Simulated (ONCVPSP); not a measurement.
# PBE ONCV dataset for zirconium (Zr), scalar-relativistic all-electron reference.

The input file (ONCVPSP 4.0.1):

```
# ATOM AND REFERENCE CONFIGURATION
# atsym  z   nc   nv     iexc    psfile
  Zr 40.00    7    2        4      upf
#
#   n    l    f
    1    0    2.00
    2    0    2.00
    2    1    6.00
    3    0    2.00
    3    1    6.00
    3    2   10.00
    4    0    2.00
    4    1    6.00
    4    2    2.00
#
# PSEUDOPOTENTIAL AND OPTIMIZATION
# lmax
    2
#
#   l,   rc,      ep,       ncon, nbas, qcut
    0    2.40    0.15    3    6    2.50
    1    1.30    0.00    4    9    5.60
    2    2.50    0.00    3    7    7.20
#
# LOCAL POTENTIAL
# lloc, lpopt,  rc(5),   dvloc0
    4    5    1.25    4.00
#
# VANDERBILT-KLEINMAN-BYLANDER PROJECTORs
# l, nproj, debl
    0    1    3.30
    1    2    1.70
    2    2    2.20
#
# MODEL CORE CHARGE
# icmod, fcfact, rcfact
    0    0.00    0.00
#
# LOG DERIVATIVE ANALYSIS
# epsh1, epsh2, depsh
   -3.00    5.00    0.02
#
# OUTPUT GRID
# rlmax, drl
    6.00    0.01
#
# TEST CONFIGURATIONS
# ncnf
    4
# nvcnf
#   n    l    f
    3
    4    1    6.00
    4    2    2.00
    5    0    2.00
#
    3
    4    1    6.00
    4    2    2.00
    5    0    1.00
#
    2
    4    1    6.00
    4    2    1.00
#
    3
    4    1    6.00
    4    2    2.00
    5    1    1.00
#
```

Command:

```bash
oncvpsp.x < Zr.dat > Zr.out
```

Resulting log (shortened: citation, most of the input echo, consistency checks and plot data are left out):

```
ONCVPSP  (Optimized Norm-Conservinng Vanderbilt PSeudopotential)
scalar-relativistic version 4.0.1

#   n    l    f        energy (Ha)
    1    0    2.00    -6.5560252E+02
    2    0    2.00    -9.1300332E+01
    2    1    6.00    -8.1474321E+01
    3    0    2.00    -1.5410277E+01
    3    1    6.00    -1.2208866E+01
    3    2   10.00    -6.9551689E+00
    4    0    2.00    -2.5352443E+00
    4    1    6.00    -1.7242683E+00
    4    2    2.00    -6.3575278E-01

Reference configufation results
  iterations    20
  all-electron total energy (Ha)   -3.59779313D+03

Begin loop to  construct optimized pseudo wave functions
and semi-local pseudopoentials for all angular momenta

WARNING wellstate: moderately localized bound state found for n= 5 l=  0
WARNING scattering state with energy  0.05000000
WARNING will be used for the first projector

   Wellstate for l =  0  n =  6
     eigenvalue =   0.0500
     asymptotic potential =   0.5500
     half-point radius =  5.0875

Calculating optimized projector #   1

 for l=   0

    Fraction of norm inside rc  0.150622
    Optimizing pswf for qcut=   2.51 a_B^-1,  ecut=   3.14 Ha
    Residual kinetic energy error=  9.87D-04 Ha
 ERROR pspot:  first pseudo wave function has node,          program will stop
 ERROR pspot: try changing psp parameters for this l
```

The run stopped because the optimised pseudo-wave of the first projector has a node, so the radial equation cannot be inverted for a potential.

The run took about 0.28 s on one core of a shared server CPU.
